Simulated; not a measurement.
All-electron atom: Pa3+ in [Rn] 5f2.

Calculated with a radial shooting solver on a logarithmic mesh with Libxc functionals: Dirac Kohn-Sham, PBE, spin-unpolarised, spherical densities, point nucleus; open shells fill j = l - 1/2 first.

Energy parts (hartree):
total: -27300.7050
kinetic: 33308.5364
electron-nucleus: -70273.0127
Hartree: 10132.3318
exchange-correlation: -468.5605

Orbitals (lengths in bohr, moments of r in powers of bohr; <r^-3> diverges for s and p1/2; r(90%) holds 90 % of the orbital's charge):
orbital  occ.  eigenvalue (hartree)      <r^2>      <r>  <r^-3>  r(90%)
1s1/2       2             -4145.911  0.0002695  0.01386       -  0.0256
2s1/2       2             -771.6812   0.003980  0.05744       -  0.0908
2p1/2       2             -743.6697   0.002751  0.04660       -  0.0788
2p3/2       4             -610.3574   0.003918  0.05670   33950  0.0922
3s1/2       2             -194.6251    0.02575   0.1495       -   0.221
3p1/2       2             -181.9427    0.02317   0.1406       -   0.213
3p3/2       4             -151.3148    0.02932   0.1588    8381   0.238
3d3/2       4             -131.2356    0.02203   0.1370    1489   0.213
3d5/2       6             -124.9896    0.02367   0.1424    1153   0.220
4s1/2       2             -49.81062     0.1198   0.3256       -   0.466
4p1/2       2             -44.12440     0.1198   0.3242       -   0.470
4p3/2       4             -36.18552     0.1476   0.3605    2195   0.521
4d3/2       4             -27.12992     0.1476   0.3579   364.8   0.531
4d5/2       6             -25.66642     0.1566   0.3688   275.1   0.546
4f5/2       6             -13.77805     0.1518   0.3597   67.24   0.559
4f7/2       8             -13.40083     0.1563   0.3651   63.01   0.567
5s1/2       2             -11.58451     0.5210   0.6827       -   0.964
5p1/2       2              -9.40286     0.5689   0.7118       -    1.01
5p3/2       4              -7.55701     0.7023   0.7910   508.3    1.13
5d3/2       4              -4.37494     0.9035   0.8917   69.00    1.30
5d5/2       6              -4.10305     0.9622   0.9202   51.31    1.34
5f5/2       2              -0.89626      2.655    1.479   5.206    2.38
5f7/2       0              -0.86875      2.787    1.514   4.757    2.44
6s1/2       2              -2.47953      2.530    1.506       -    2.13
6p1/2       2              -1.85202      3.148    1.677       -    2.40
6p3/2       4              -1.54234      3.986    1.887   83.16    2.70
6d3/2       0              -0.81876      7.417    2.562   7.238    3.75
6d5/2       0              -0.79046      7.893    2.644   5.365    3.87
7s1/2       0              -0.78483      12.41    3.348       -    4.69

The highest occupied level is 5f5/2 at -24.389 eV. For comparison, the ionisation energy in NIST's Atomic Spectra Database is 30.9 eV (semi-empirical). In exact Kohn-Sham theory the highest level is minus the ionisation energy, but local and semilocal functionals leave it too shallow, through self-interaction and a potential that decays too fast; potentials with the right tail come closer. Summed over all electrons, <r^2> = 52.22 bohr^2, which gives a Langevin (diamagnetic) susceptibility term of -41.4 x 10^-6 cm^3/mol.

Beside tabulated values, note that spin-unpolarised runs miss the spin-polarisation part of the exchange energy of open shells.

Time and hardware: the run behind this took 0.21 s (wall time) on one thread (processor not recorded).
